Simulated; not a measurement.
All-electron atom: Ag I in [Kr] 4d10 5s1. All-electron calculation, Dirac Kohn-Sham, PBEsol, spin-unpolarised, spherical densities, finite nucleus; Fermi nuclear charge, rms radius 4.5454 fm. Program: a radial shooting solver on a logarithmic mesh with Libxc functionals.

X-ray form factor f0, the Fourier transform of the density (f0(0) = 47):

| sin(theta)/lambda (1/angstrom) | f0 (electrons) |
|---|---|
| 0.05 | 46.150 |
| 0.1 | 43.962 |
| 0.15 | 41.107 |
| 0.2 | 38.073 |
| 0.25 | 35.118 |
| 0.3 | 32.375 |
| 0.4 | 27.731 |
| 0.5 | 24.225 |
| 0.6 | 21.637 |
| 0.8 | 18.054 |
| 1 | 15.288 |
| 1.25 | 12.217 |
| 1.5 | 9.691 |
| 2 | 6.663 |

Time and hardware: the calculation behind this took 0.14 s of wall time on one thread (processor not recorded).
